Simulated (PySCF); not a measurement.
## Finite-field polarisability of Sn²⁺ (tin, charge +2)

[Kr] 4d10 5s2, closed-shell 1S. Computed with PySCF 2.14 in aug-cc-pVDZ-PP with ECP28MDF (5s4p3d, 32 functions), with scalar relativity through the core potential. Frozen: 4s2 4p6 4d10. Energy changes in a uniform field (μhartree):

```tsv
axis	F (au)	HF	MP2	CCSD	CCSD(T)
x	0.0034	-101.697	-98.270	-96.346	-96.346
x	0.0068	-406.814	-393.112	-385.415	-385.415
```

(1) Derive α along x at CCSD(T) from the two fields.

(2) And the mean polarisability at each level?

A double-zeta set is small for polarisabilities.

## Answers

(1) With ΔE = −αF²/2 − γF⁴/24, α = −(16 ΔE(F) − ΔE(2F))/(6F²) = 16.67 bohr³.

(2) HF 17.59, MP2 17.00, CCSD 16.67, CCSD(T) 16.67 bohr³.

Run time: the PySCF run behind this took 0.43 s of wall time on one thread of Arm Neoverse V1. The host was shared with other jobs. Work shared with other runs, such as the integrals, isn't counted.
